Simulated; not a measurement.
Reaction (substitution at a C–F bond): `B[SiH2]CF` + HCl → `B[SiH2]CCl` + H–F

Calculated with an electronic-structure code (gas phase, PBE0-D4/def2-TZVP geometries, no zero-point term in ΔE). CCSD(T)/CBS is the MP2 limit (def2-TZVPP, def2-QZVPP) plus CCSD(T) − MP2 in def2-TZVPP, frozen cores. This one scheme is used for every species. DFT in def2-TZVPP. HSE06 is defined as in plane-wave codes. One conformer a species, not always the lowest. Close contacts that the SMILES don't draw, and that count in the energies: Cl···B 2.22 Å in `B[SiH2]CCl`.

`B[SiH2]CF`:

Cartesian coordinates in Å:
```
B 0.580 0.338 1.741
Si 0.654 -0.196 -0.196
C -1.032 -0.058 -1.056
F -0.951 -0.431 -2.394
H 1.576 0.287 2.402
H -0.417 0.715 2.285
H 1.140 -1.602 -0.300
H 1.633 0.680 -0.903
H -1.773 -0.702 -0.569
H -1.410 0.969 -1.012
```

HCl:

Cartesian coordinates in Å:
```
Cl 0.080 0.451 0.446
H -0.080 -0.451 -0.446
```

`B[SiH2]CCl`:

Cartesian coordinates in Å:
```
B 0.391 1.369 0.597
Si -0.510 -0.428 0.767
C -0.031 -0.859 -1.038
Cl 1.235 0.435 -1.238
H -0.238 2.266 0.111
H 1.367 1.654 1.226
H 0.119 -1.441 1.661
H -1.985 -0.533 0.951
H -0.795 -0.652 -1.787
H 0.448 -1.813 -1.250
```

H–F:

Z-matrix (Å, degrees):
```
F
H 1 0.920
```

| level | ΔE (eV) |
| --- | --- |
| LDA (SPW92) | -0.68 |
| HSE06 | -0.45 |

Problem. What does CCSD(T)/CBS give? (Estimate.)

Solution. The calculation gave: -0.48 eV. The listed levels differ from it by -0.20, 0.03 eV.

Problem. What do rigid-rotor, harmonic-oscillator terms from PBE0-D4/def2-TZVP frequencies (298.15 K, 1 bar) make of the CCSD(T)/CBS value? (An estimate is asked.)

Solution. The program gave: ΔZPE = +0.08 eV, ΔH = -0.42 eV, ΔS = -28 J/(mol·K), ΔG = -0.33 eV.

Largest T1 diagnostic among the species: 0.012.

Leaving LDA and LC-ωPBE aside and taking each functional with its dispersion term where it has one, the values, not all of them listed here, spread over 0.29 eV, from revPBE-D4 to BHLYP-D4. LDA lies −0.22 eV from PBE without D4. In def2-TZVPP, CCSD(T) changes the Hartree–Fock value by −0.54 eV (the triples alone add −0.10 eV) and MP2 changes it by −0.70 eV.

CCSD(T)/CBS has its own doubt, a few kJ/mol and more with outer-core shells, so smaller differences from it don't rank the levels.

Wall-clock times of runs on species here (2 to 10 atoms): CCSD(T)/def2-QZVPP single point (2 runs), 0.75 to 0.95 s each; PBE-D4/def2-TZVPP single point (4 runs), 0.2 to 3.6 s each; PBE0-D4/def2-TZVPP single point (4 runs), 0.15 to 4.1 s each; LC-wPBE/def2-TZVPP single point (2 runs), 2.9 to 3.6 s each; MP2/def2-QZVPP single point (2 runs), 21 to 30 s each; PBE0-D4/def2-TZVP vibrational analysis (4 runs), 1.2 s to 2.9 min each. They ran on 2 threads of Arm Neoverse V2 (where recorded). Some hosts were shared with other jobs. The program was a development build.
